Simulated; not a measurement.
Born–Oppenheimer molecular dynamics of CHBNO (5 atoms, charge 0, multiplicity 2). It goes on from the last frame of an earlier run, with new velocities.

Theory: UKS PBE-D4/STO-3G.

```json
{
  "ensemble": "NVT, Nosé–Hoover chain",
  "time step": "0.25 fs",
  "steps asked": "150",
  "set temperature": "500 K",
  "thermostat": "time constant 50 fs, chain length 3",
  "seed": "501181"
}
```

Frames 1.25 fs apart, positions in Å, forces in eV/Å.

Velocities at 5.0 fs (Å/ps):

```
N 5.28 -3.30 -2.23
B -0.65 2.03 -4.57
C -5.04 -4.06 7.87
O -1.70 5.58 -1.33
H 20.63 -16.10 7.16
```

```xyz
5
Properties=species:S:1:pos:R:3:forces:R:3 time_fs=5.0 energy_less_start_eV=0.015 T=461
N -0.995 0.795 0.483 -0.91 0.45 0.49
B -0.067 0.108 0.011 1.19 -1.13 -0.36
C 0.878 -1.045 -0.059 -0.33 0.41 0.09
O 1.873 -1.441 -0.680 0.58 -0.44 -0.29
H -1.582 1.634 0.413 -0.53 0.71 0.06
5
Properties=species:S:1:pos:R:3:forces:R:3 time_fs=6.2 energy_less_start_eV=0.056 T=356
N -0.988 0.791 0.480 -0.79 0.12 0.66
B -0.067 0.109 0.005 1.49 -1.43 -0.44
C 0.872 -1.050 -0.049 0.16 0.21 -0.25
O 1.871 -1.435 -0.682 0.20 -0.32 -0.02
H -1.562 1.621 0.423 -1.06 1.41 0.05
5
Properties=species:S:1:pos:R:3:forces:R:3 time_fs=7.5 energy_less_start_eV=0.062 T=340
N -0.983 0.788 0.479 -1.24 0.69 0.71
B -0.065 0.109 -0.002 1.51 -1.48 -0.44
C 0.866 -1.054 -0.039 0.68 -0.01 -0.59
O 1.870 -1.428 -0.684 -0.15 -0.22 0.24
H -1.557 1.629 0.433 -0.79 1.02 0.08
5
Properties=species:S:1:pos:R:3:forces:R:3 time_fs=8.8 energy_less_start_eV=0.059 T=348
N -0.979 0.785 0.477 -1.87 1.68 0.64
B -0.061 0.107 -0.009 1.20 -1.24 -0.31
C 0.861 -1.059 -0.030 1.12 -0.21 -0.88
O 1.868 -1.422 -0.685 -0.41 -0.18 0.45
H -1.563 1.650 0.445 -0.04 -0.05 0.10
5
Properties=species:S:1:pos:R:3:forces:R:3 time_fs=10.0 energy_less_start_eV=0.078 T=300
N -0.977 0.784 0.477 -1.99 2.16 0.46
B -0.055 0.103 -0.016 0.54 -0.70 -0.02
C 0.857 -1.064 -0.023 1.42 -0.36 -1.07
O 1.866 -1.416 -0.686 -0.52 -0.20 0.58
H -1.570 1.671 0.457 0.55 -0.89 0.06
5
Properties=species:S:1:pos:R:3:forces:R:3 time_fs=11.2 energy_less_start_eV=0.092 T=266
N -0.978 0.785 0.477 -1.38 1.75 0.16
B -0.048 0.098 -0.024 -0.39 0.04 0.42
C 0.854 -1.069 -0.017 1.54 -0.44 -1.15
O 1.863 -1.410 -0.687 -0.45 -0.29 0.59
H -1.569 1.680 0.471 0.69 -1.06 -0.01
5
Properties=species:S:1:pos:R:3:forces:R:3 time_fs=12.5 energy_less_start_eV=0.093 T=261
N -0.979 0.787 0.478 -0.23 0.59 -0.21
B -0.042 0.093 -0.031 -1.35 0.79 0.89
C 0.854 -1.075 -0.011 1.43 -0.42 -1.09
O 1.860 -1.404 -0.687 -0.21 -0.44 0.48
H -1.558 1.673 0.484 0.35 -0.52 -0.07
5
Properties=species:S:1:pos:R:3:forces:R:3 time_fs=13.8 energy_less_start_eV=0.114 T=209
N -0.981 0.791 0.478 1.07 -0.89 -0.55
B -0.038 0.089 -0.037 -2.09 1.35 1.29
C 0.855 -1.081 -0.008 1.10 -0.28 -0.91
O 1.857 -1.399 -0.687 0.19 -0.62 0.26
H -1.543 1.660 0.497 -0.27 0.44 -0.08
5
Properties=species:S:1:pos:R:3:forces:R:3 time_fs=15.0 energy_less_start_eV=0.145 T=130
N -0.982 0.794 0.477 1.85 -1.82 -0.76
B -0.036 0.087 -0.041 -2.41 1.55 1.50
C 0.858 -1.088 -0.005 0.59 -0.04 -0.64
O 1.853 -1.394 -0.686 0.67 -0.80 -0.04
H -1.531 1.652 0.508 -0.70 1.10 -0.06
5
Properties=species:S:1:pos:R:3:forces:R:3 time_fs=16.2 energy_less_start_eV=0.142 T=137
N -0.981 0.794 0.476 1.62 -1.50 -0.72
B -0.038 0.087 -0.043 -2.23 1.36 1.48
C 0.862 -1.095 -0.004 -0.03 0.28 -0.32
O 1.851 -1.390 -0.685 1.16 -0.95 -0.36
H -1.529 1.660 0.519 -0.52 0.81 -0.07
5
Properties=species:S:1:pos:R:3:forces:R:3 time_fs=17.5 energy_less_start_eV=0.128 T=174
N -0.978 0.793 0.474 0.61 -0.21 -0.45
B -0.043 0.089 -0.043 -1.61 0.81 1.24
C 0.865 -1.102 -0.003 -0.62 0.60 -0.03
O 1.849 -1.387 -0.685 1.55 -1.05 -0.65
H -1.535 1.679 0.528 0.07 -0.15 -0.11
5
Properties=species:S:1:pos:R:3:forces:R:3 time_fs=18.8 energy_less_start_eV=0.137 T=154
N -0.974 0.792 0.471 -0.53 1.12 -0.07
B -0.051 0.092 -0.041 -0.73 0.05 0.88
C 0.868 -1.107 -0.001 -1.04 0.86 0.15
O 1.849 -1.385 -0.685 1.75 -1.07 -0.81
H -1.539 1.696 0.536 0.54 -0.96 -0.15
```

Of the whole run (38 fs, mean temperature of the second half 299 K): The conserved energy stayed within 0.037 meV per atom of its start (net change 0.031 meV per atom), so the integration is sound. The mean temperature of the second half is 40 % below the set value. A run of 0.037 ps of so small a system gives no equilibrium averages. Limits of this set-up: minimal basis.

Run time: 2.3 min on 1 thread of Arm Neoverse V1, on a shared host, peak memory 0.087 GiB.
